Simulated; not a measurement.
Isoelectronic series with 14 electrons, all held in the configuration [Ne] 3s2 3p2, which need not be the ground one along the series. All-electron calculation, scalar-relativistic Kohn-Sham, r2SCAN, spin-polarised, spherical densities, finite nucleus; open shells are filled with parallel spins first (spin-orbit coupling, left out, can overturn this in heavy ions); meta-GGA in the generalised Kohn-Sham scheme; Fermi nuclear charge, rms radius of each element as measured or else 0.836 A^(1/3) + 0.57 fm. Program: a radial shooting solver on a logarithmic mesh with Libxc functionals. Total energies (hartree) and mean radii <r> (bohr) (* marks an orbital that is empty in some or all of the ions):

ion    E (hartree)  3p down*   3p up  3s down   3s up
Am81+  -21322.3066    0.1338  0.1337   0.1320  0.1319
Cm82+  -21857.4439    0.1321  0.1320   0.1300  0.1299
Bk83+  -22401.8412    0.1304  0.1303   0.1280  0.1279
Cf84+  -22956.0231    0.1287  0.1286   0.1261  0.1260
Es85+  -23520.5738    0.1271  0.1270   0.1242  0.1241
Fm86+  -24095.3301    0.1255  0.1254   0.1223  0.1223
Md87+  -24681.0346    0.1239  0.1239   0.1205  0.1204
No88+  -25277.7199    0.1224  0.1223   0.1187  0.1186
Lr89+  -25885.1610    0.1209  0.1208   0.1169  0.1169
Rf90+  -26504.6087    0.1194  0.1194   0.1152  0.1151
Db91+  -27135.9123    0.1180  0.1179   0.1134  0.1134
Sg92+  -27779.3956    0.1165  0.1165   0.1117  0.1117
Bh93+  -28435.3995    0.1151  0.1151   0.1100  0.1100
Hs94+  -29104.5495    0.1138  0.1138   0.1084  0.1084

Timing: 14 timed runs behind this took 0.12 to 0.13 s of wall time each (median 0.12 s), on one thread (processor not recorded).
